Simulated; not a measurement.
The numbers below are computed, except where a source is named.
Neutral manganese, configuration [Ar] 3d4.75 4s2 4f0.25 (fractional occupations, a model configuration).

Level of theory: Dirac Kohn-Sham, LDA (Slater exchange, Perdew-Wang correlation), spin-unpolarised, spherical densities, point nucleus; open shells fill j = l - 1/2 first (a radial shooting solver on a logarithmic mesh with Libxc functionals).

Energy parts (eV):
total: -31458.937
kinetic: 31847.353
electron-nucleus: -75149.034
Hartree: 13193.967
exchange-correlation: -1351.223

Orbitals (lengths in bohr, moments of r in powers of bohr; <r^-3> diverges for s and p1/2; r(max) is where P^2 peaks):
| orbital | occ. | eigenvalue (eV) | r(max) | <r^-3> | <r> |
|---|---|---|---|---|---|
| 1s1/2 | 2 | -6416.313 | 0.03994 | - | 0.06101 |
| 2s1/2 | 2 | -745.1772 | 0.2330 | - | 0.2800 |
| 2p1/2 | 2 | -639.6860 | 0.1867 | - | 0.2454 |
| 2p3/2 | 4 | -629.2843 | 0.1891 | 408.3 | 0.2484 |
| 3s1/2 | 2 | -88.4333 | 0.7361 | - | 0.8519 |
| 3p1/2 | 2 | -58.3442 | 0.7459 | - | 0.8969 |
| 3p3/2 | 4 | -57.0574 | 0.7531 | 50.82 | 0.9061 |
| 3d3/2 | 4 | -9.8862 | 0.7522 | 4.227 | 1.182 |
| 3d5/2 | 0.75 | -9.7633 | 0.7547 | 4.155 | 1.188 |
| 4s1/2 | 2 | -7.0313 | 2.428 | - | 2.940 |
| 4p1/2 | 0 | -2.8596 | 3.138 | - | 3.932 |
| 4p3/2 | 0 | -2.8038 | 3.171 | 2.219 | 3.971 |
| 5s1/2 | 0 | -0.5491 | 8.022 | - | 10.99 |
| 4f5/2 | 0.25 | -0.1829 | 38.36 | 0.00002308 | 39.58 |
| 4f7/2 | 0 | -0.1829 | 38.36 | 0.00002308 | 39.58 |

The highest occupied level is 4f5/2 at -0.183 eV. The configuration is held as typed, so some empty levels lie below it. The density falls to 0.001 e/bohr^3 at r = 4.42 bohr. Summed over all electrons, <r^2> = 448.6 bohr^2, which gives a Langevin (diamagnetic) susceptibility term of -355 x 10^-6 cm^3/mol.

Run time: the run behind this took 0.18 s of wall time on one thread (processor not recorded).
